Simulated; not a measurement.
Question: Predict a relaxed structure of cis-NiCl2(SeMe2)2 (C₄H₁₂Cl₂NiSe₂), charge 0, singlet, at PBE-D4/def2-SVP.

Answer: 
```
atom    x (Å)    y (Å)    z (Å)
 Ni1  -0.6143   0.5450  -0.0417
 Cl2  -2.5269   0.6476  -1.1042
 Cl3  -1.0165   2.4975   0.8668
 Se4   1.4355   0.4331   1.0338
  C5   1.0159   0.8691   2.9001
  C6   2.2616   2.1537   0.5780
  H7   0.3222   1.7321   2.8772
  H8   1.9596   1.0852   3.4360
  H9   0.5228  -0.0196   3.3352
 H10   1.4865   2.9297   0.7326
 H11   3.1566   2.3008   1.2124
 H12   2.5511   2.0985  -0.4879
Se13  -0.1827  -1.5442  -0.9500
 C14  -0.5233  -1.3070  -2.8675
 C15  -1.8248  -2.5407  -0.5480
 H16  -1.4610  -0.7240  -2.9545
 H17  -0.5864  -2.3035  -3.3439
 H18   0.3311  -0.7385  -3.2783
 H19  -2.6720  -1.8780  -0.8124
 H20  -1.8186  -3.4870  -1.1215
 H21  -1.8161  -2.7497   0.5377
```
Point group C2v (tolerance 0.1 Å). The metal has 4 neighbours: Cl 2.19 Å, Cl 2.19 Å, Se 2.32 Å, Se 2.32 Å. This is one stationary point.

The restricted singlet is unstable towards broken spin symmetry in Hartree–Fock (as tested in another run); at PBE-D4/def2-SVP this wasn't settled. At PBE-D4/def2-SVP a triplet of charge 0 lies 0.23 eV below the restricted singlet, each at its own geometry.

The PBE-D4/def2-SVP relaxation behind this (21 atoms in its input) took 26 s of wall time on one NVIDIA H100 GPU, with 2 threads of AMD EPYC 7R13. Launch command: `dft run in.yaml --threads 2 --pin off --events-out ev --progress --plain --max-ram 22528MiB --backend cuda --devices 0, --max-vram 18GiB`. The host and GPU were shared, so the time is rough. The program was a development build.
